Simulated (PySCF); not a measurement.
Geometry (Å), atoms numbered from 1 in this order:
```xyz
25

B     2.1809    0.1192    0.0825
B    -0.4437    0.8474   -1.0451
B     1.0247    1.4470   -0.2294
B    -0.4887    1.2611    0.6963
B     1.1984   -1.1487    0.8900
B     1.5914   -1.3278   -0.7295
B    -0.1281   -1.0587   -0.5889
B    -0.4618   -0.4319    1.2795
B     1.2230    0.1467   -1.4357
B     1.0131    0.5643    1.3616
B    -1.4371   -0.0425   -0.0273
H     3.3745    0.3434    0.2174
H    -0.9194    1.4227   -2.0141
H     1.4552    2.5703   -0.4357
H    -1.0359    2.2196    1.2222
H     1.5109   -1.9955    1.7140
H     2.1637   -2.2721   -1.2432
H    -0.6741   -2.0132   -1.1226
H    -0.9413   -0.9356    2.2861
H     1.5547    0.4106   -2.5821
H     1.4398    0.9784    2.4279
C    -3.0212   -0.2550   -0.1670
H    -3.5595    0.5931    0.2964
H    -3.3764   -1.1728    0.3383
H    -3.3530   -0.3064   -1.2211
```

Total charge -2.

Geometry: PBE0-D3(BJ)/def2-SVP; GIAO shifts from PySCF 2.14.0 with density-fitted response routines, gas phase, non-relativistic, averaged over equivalent atoms.

At KT2/pcSseg-1 (269 basis functions, 5.1 min wall time on 1 thread of an Intel Xeon, shared host):
| atoms | δ (ppm) |
| --- | --- |
| B11 | 2.2 |
| B6 | -6.7 |
| B4 | -20.8 |
| B2/B8 | -23.6 |
| B5/B9 | -25.6 |
| B1 | -27.2 |
| B3/B10 | -35.3 |
| B7 | -38.1 |
| H17 | 2.88 |
| H16/H20 | 1.31 |
| H15 | 1.21 |
| H13/H19 | 1.19 |
| H12 | 0.86 |
| H23/H24/H25 | 0.66 |
| H14/H21 | 0.54 |
| H18 | -0.04 |
| C22 | 8.1 |

References, each an isolated molecule treated in the same way: BF3·OEt2 for 11B (99.90 ppm); 1H (31.18 ppm), 13C (183.22 ppm) against TMS.

Question: Predict the values at PBE0/pcSseg-1 on the same geometry.

Answer: 
```
      atoms  δ at PBE0/pcSseg-1  change
        B11                 5.2    +3.0
         B6                -3.2    +3.5
         B4               -19.4    +1.4
      B2/B8               -21.6    +2.0
      B5/B9               -23.5    +2.1
         B1               -25.2    +2.0
     B3/B10               -32.5    +2.8
         B7               -35.9    +2.2
        H17                3.01   +0.13
    H16/H20                1.26   -0.05
        H15                1.05   -0.16
    H13/H19                1.15   -0.04
        H12                0.74   -0.12
H23/H24/H25                0.60   -0.06
    H14/H21                0.58   +0.04
        H18               -0.14   -0.10
        C22                 8.0    -0.1
```

References, each an isolated molecule treated in the same way: 11B (σ = 100.73 ppm) vs BF3·OEt2; TMS for 1H (σ = 31.27 ppm) and 13C (σ = 184.41 ppm).

The largest change is at B6 (boron bonded to 4 B, H). Cost: 269 basis functions, 4 min wall time on 1 thread of an Intel Xeon, shared host.

A carbon bonded to boron is broadened by the quadrupolar boron nucleus and is often missing from a measured spectrum.
